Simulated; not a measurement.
The protactinium ion Pa3+, 88 electrons, occupied as [Hg] 5f3 6p5 (not the ground configuration).

Calculated with a radial shooting solver on a logarithmic mesh with Libxc functionals: scalar-relativistic Kohn-Sham, PBEsol, spin-polarised, spherical densities, finite nucleus; open shells are filled with parallel spins first (spin-orbit coupling, left out, can overturn this in heavy ions); Fermi nuclear charge, rms radius 5.6995 fm.

Energy parts (eV):
total: -739657.57
kinetic: 864823.37
electron-nucleus: -1866315.88
Hartree: 274228.17
exchange-correlation: -12393.23

Orbitals (lengths in bohr, moments of r in powers of bohr; <r^-3> diverges for s and p1/2; r(max) is where P^2 peaks; r(90%) holds 90 % of the orbital's charge):
orbital	occ.	eigenvalue (eV)	<r^-3>	<1/r>	r(90%)	r(max)
1s up	1	-112873.1	-	120.2	0.0257	0.008293
1s down	1	-112873.1	-	120.2	0.0257	0.008293
2s up	1	-21035.89	-	28.33	0.0910	0.04915
2s down	1	-21035.87	-	28.33	0.0910	0.04915
2p up	3	-17559.62	45330	23.81	0.0885	0.04185
2p down	3	-17559.58	45330	23.81	0.0885	0.04185
3s up	1	-5305.841	-	10.45	0.221	0.1390
3s down	1	-5305.593	-	10.45	0.221	0.1390
3p up	3	-4337.493	10940	9.180	0.231	0.1414
3p down	3	-4337.235	10950	9.180	0.231	0.1414
3d up	5	-3479.618	1229	8.529	0.217	0.1155
3d down	5	-3479.413	1229	8.530	0.217	0.1155
4s up	1	-1356.433	-	4.558	0.466	0.3097
4s down	1	-1356.238	-	4.558	0.466	0.3097
4p up	3	-1039.746	2860	4.022	0.506	0.3305
4p down	3	-1039.571	2859	4.022	0.506	0.3305
4d up	5	-715.1599	291.9	3.633	0.539	0.3337
4d down	5	-714.9699	291.8	3.633	0.539	0.3338
4f up	7	-369.2349	64.73	3.287	0.562	0.2907
4f down	7	-368.9651	64.74	3.287	0.562	0.2907
5s up	1	-314.7508	-	2.043	0.964	0.6465
5s down	1	-313.8788	-	2.046	0.963	0.6461
5p up	3	-217.6463	663.0	1.763	1.10	0.7183
5p down	3	-216.4935	666.6	1.767	1.09	0.7176
5d up	5	-114.2660	54.15	1.450	1.33	0.8170
5d down	5	-112.7088	54.72	1.457	1.32	0.8151
6s up	1	-68.0750	-	0.8696	2.14	1.388
6s down	1	-65.6791	-	0.8688	2.15	1.386
6p up	3	-44.7107	109.8	0.7036	2.61	1.652
6p down	2	-42.4912	107.3	0.6973	2.64	1.656
5f up	3	-24.2221	4.752	0.8734	2.43	1.125
5f down	0	-22.1139	4.770	0.8706	2.48	1.115

The highest occupied level is 5f up at -24.222 eV. The density falls to 0.001 e/bohr^3 at r = 3.66 bohr.

The run behind this took 0.31 s of wall time on one thread (processor not recorded).
